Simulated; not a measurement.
Reactions of CH4BrInO, SMILES `[CH3][In]([OH])[Br]`.

Program: an electronic-structure code. Geometries: PBE0-D4/def2-TZVP. ΔE: electronic, gas phase. CCSD(T)/CBS is the MP2 limit (def2-TZVPP, def2-QZVPP) plus CCSD(T) − MP2 in def2-TZVPP, frozen cores. This one scheme is used for every species. DFT in def2-TZVPP. def2 core potentials past Kr. For Br, Ga, In outer-core shells are correlated without core-valence functions, which leaves a few kJ/mol of doubt a bond. Scalar relativity is left out up to krypton. Each species was taken in one conformer, which may not be the lowest.

```
                                                                              reaction  B2PLYP (kcal/mol)  PBE0-D4 (kcal/mol)
         `[CH3][In]([OH])[Br]` + `SC1[SiH2]S1` → `[CH3][In]([SH])[Br]` + `OC1[SiH2]S1`               -4.7                -6.7
                              `[CH3][In]([OH])[Br]` + H₂O → `[OH][In]([OH])[Br]` + CH₄               -7.9                -5.5
 `[CH3][In]([OH])[Br]` + `CO[SiH2]N[SiH2]F` → `C[O][In]([OH])[Br]` + `C[SiH2]N[SiH2]F`               20.8                20.1
`[CH3][In]([OH])[Br]` + `O[SiH](O)N[SiH2]F` → `CN([SiH2]F)[SiH](O)O` + `[OH][InH][Br]`               21.1                19.3
                      `[CH3][In]([OH])[Br]` + `[GaH3]` → `[CH3][In]([OH])[GaH2]` + HBr               20.5                19.6
```

(1) Give the CCSD(T)/CBS values in the same order. (Estimate.)

Largest T1 diagnostic: 0.015, for `[CH3][In]([OH])[GaH2]`.

Results:

(1) The calculation gave: -3.5, -6.4, 20.0, 21.1, 20.1 kcal/mol.

Wall times of runs on species here (2 to 15 atoms): PBE0-D4/def2-TZVPP single point (16 runs), 0.2 to 15 s each on 2 to 4 threads, plus one NVIDIA H100 GPU for 3 of the runs; PBE0-D4/def2-TZVP vibrational analysis (10 runs), 0.8 s to 5 min each on 2 to 4 threads, plus one NVIDIA H100 GPU for 2 of the runs. They ran on AMD EPYC 7R13 or Arm Neoverse V1 (where recorded). Some hosts and some GPUs were shared with other jobs. The program was a development build.
